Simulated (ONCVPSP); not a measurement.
## Building the ONCV potential for phosphorus (PBE, scalar-relativistic).

phosphorus (P), optimised norm-conserving Vanderbilt (ONCV), made with ONCVPSP 4.0.1 (PBE, scalar-relativistic). Core [Ne], reference 3s2 3p2 (charge +1). Waves: 3s: rc 1.20 bohr, ncon 4, nbas 7, qcut 6.6 1/bohr, 2 projectors, debl 2.9 Ha; 3p: rc 1.80 bohr, ncon 3, nbas 6, qcut 4 1/bohr, 1 projector; d scattering state at 0.32 Ha: rc 1.90 bohr, ncon 4, nbas 8, qcut 5.5 1/bohr, 2 projectors, debl 0.4 Ha. Local part: polynomial inside 1.00 bohr (lpopt 4, dvloc0 -1 Ha). Core correction: Teter function, fcfact 3, rcfact 1.65.

All-electron outer shells of the reference configuration (PBE, scalar-relativistic, ld1.x):

```tsv
shell	level (eV)	outermost node (bohr)	outermost maximum (bohr)
2s	-184.63	0.14	0.42
2p	-135.15	–	0.36
3s	-23.29	0.65	1.56
3p	-14.22	0.64	1.76
```

**Question.** Does this generation succeed?

**Answer.** No. ONCVPSP 4.0.1 stopped with "optimize: ERROR ps0norm > uunorm, code will stop": the continuity conditions at rc already need more norm inside rc than the all-electron wave has, so norm conservation cannot be met. It happened in the s channel.

The ONCVPSP run behind this lasted 0.28 s of wall time on one thread (processor not recorded).
